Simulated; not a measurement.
Geometry (Å), basis def2-TZVPD:
```xyz
4

B      0.04081    -0.05581     0.09113
H     -1.00451     0.19863    -0.59340
H      0.45813    -0.62651     1.02303
H      0.34234     0.70691    -0.88527
```

Output of a run of the program:

```
Functional definition: BHLYP
integrals: 0.01 GiB planned
360 factors; their error is unknown
mean field: 0.13 GiB planned
mean field evaluation 1: about -711.3755 eV, gradient 8.7e0 eV
mean field evaluation 2: about -711.8379 eV, gradient 2.6e0 eV
mean field evaluation 4: about -711.8793 eV, gradient 9.2e-2 eV
mean field evaluation 8: about -711.8726 eV, gradient 8.8e-4 eV
mean field -711.87264899 eV, -26.1608373258 hartree, gradient 6.5e-6 eV, S^2 0.755063; 0 other end points of the search recorded, 0 dependent functions left out
the calculation of the forces begins
reference -711.87276248 eV, -26.1608414965 hartree; 4, 3 occupied and 60, 61 virtual orbitals, 360 factors
Total energy: -711.87276248 eV, -26.1608414965 hartree
Atom 0 at     0.040808    -0.055807     0.091128 Å, force    -0.019667     0.026895    -0.043918 eV/Å
Atom 1 at    -1.004508     0.198628    -0.593403 Å, force     0.120193    -0.029557     0.079133 eV/Å
Atom 2 at     0.458130    -0.626507     1.023031 Å, force    -0.066202     0.090533    -0.147832 eV/Å
Atom 3 at     0.342335     0.706914    -0.885266 Å, force    -0.034324    -0.087871     0.112617 eV/Å
Dipole moment:    -0.082560     0.112904    -0.184362 e Å
```

Question: Write an input that produces this run.

Answer: This is not unique; one that fits is 
Input:
```yaml
crystal:
  periodic: [false, false, false]
  atoms:
    - {symbol: B, position_ang: [0.04080847, -0.05580682, 0.09112762]}
    - {symbol: H, position_ang: [-1.00450769, 0.19862766, -0.59340311]}
    - {symbol: H, position_ang: [0.45813034, -0.62650713, 1.02303099]}
    - {symbol: H, position_ang: [0.34233501, 0.70691356, -0.88526598]}
basis:
  gaussian:
    orbitals: def2-TZVPD
hamiltonian:
  xc: {name: BHLYP}
total_charge: 1
magnetization: {spin_polarized: true, initial_magnetization: 1}
output: {forces: true}
```
